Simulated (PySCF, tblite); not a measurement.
Isomers of C4H9N3Si, one GFN2-xTB conformer each. Single-point energies are computed at PBE0/pcSseg-1 (PySCF, gas phase, no added dispersion term), electronic only.

```csv
SMILES,GFN2-xTB relative energy (kcal/mol)
C=C(C)[Si](N)(N)C#N,34.4
Cc1nn(C)nc1[SiH3],0.0
```

Conformers: `[CH2:1]=[C:2]([CH3:3])[Si:4]([NH2:5])([NH2:6])[C:7]#[N:8]` with C1–C2–Si4–N5 -124°, C2–Si4–N5–H -72° and 68°, C2–Si4–N6–H 174° and -47°.

What does PBE0/pcSseg-1 give for the same structures?

```
             SMILES  PBE0/pcSseg-1 E (Eh)  PBE0/pcSseg-1 (kcal/mol)  GFN2-xTB (kcal/mol)  point group
C=C(C)[Si](N)(N)C#N            -611.08894                       0.0                 34.4           C1
  Cc1nn(C)nc1[SiH3]            -611.01773                      44.7                  0.0      near Cs
```

GFN2-xTB puts Cc1nn(C)nc1[SiH3] lowest instead. As drawn, the lower has a C≡N group, an N–H bond and a C=C bond outside aromatic rings, which the higher lacks; the higher has an aromatic ring and an N–N linkage, which the lower lacks.

Which frontier levels, dipoles and rotational constants go with these structures?

| SMILES | HOMO (eV, PBE0/pcSseg-1) | LUMO (eV) | dipole (D) | A, B, C (MHz) |
| --- | --- | --- | --- | --- |
| C=C(C)[Si](N)(N)C#N | -7.65 | -0.53 | 4.23 | 2039, 1404, 1068 |
| Cc1nn(C)nc1[SiH3] | -7.23 | 0.02 | 0.73 | 2842, 1307, 914.9 |

What happens when harmonic zero-point energies from GFN2-xTB frequencies are added?

```tsv
SMILES	ZPE (kcal/mol)	electronic (kcal/mol)	with ZPE (kcal/mol)
C=C(C)[Si](N)(N)C#N	81.0	0.0	0.0
Cc1nn(C)nc1[SiH3]	78.8	44.7	42.5
```

The zero-point energies span 2.2 kcal/mol. The order is unchanged.

Wall-clock times with 17 atoms in the input, where recorded: PBE0/pcSseg-1 NMR shielding in PySCF (2 runs), 31 to 52 s each. They ran on one thread of Arm Neoverse V2 (where recorded). The times give a sense of scale. Some hosts were shared with other jobs.
